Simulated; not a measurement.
```xyz
15

C     0.3581    1.5450    2.0576
S     1.8338    0.8795    2.8882
In    2.4478   -0.9894    1.5128
Zn    0.8609   -1.3090   -0.5026
C    -0.4544   -1.3708   -1.9556
Ge   -1.7594    0.0682   -1.7962
H     0.5805    1.8710    1.0415
H    -0.4548    0.8191    2.0393
H     0.0278    2.4128    2.6292
H     3.8520   -1.7675    2.1484
H     0.0533   -1.2838   -2.9206
H    -0.9803   -2.3299   -1.9412
H    -2.8094    0.0530   -2.9262
H    -2.5069   -0.0362   -0.4500
H    -1.0489    1.4379   -1.8247
```

Charge 0, multiplicity 1. In takes the def2 core potential.

(1) List the PBE/def2-TZVPP orbital energies in eV. (Best estimate.)

## Answers

(1) The program gave: Occupied: -10804.21, -9407.56, -2395.26, -1337.57, -1190.99, -1190.98, -1190.98, -1134.11, -999.90, -999.89, -999.84, -269.51, -268.85, -208.16, -162.16, -154.32, -154.19, -154.12, -126.23, -121.75, -113.60, -113.59, -113.58, -83.62, -83.61, -83.46, -79.46, -79.24, -79.19, -29.43, -29.43, -29.41, -29.36, -29.36, -19.14, -18.61, -18.52, -18.48, -18.45, -18.26, -16.88, -15.06, -13.19, -11.90, -11.81, -11.77, -11.76, -11.70, -10.68, -10.34, -9.94, -9.75, -8.82, -8.48, -7.96, -7.74, -7.42, -6.48, -5.61, -5.56. Lowest empty: -2.81, -1.86, -1.22, -0.53, -0.11, 0.06, 0.54, 0.67.
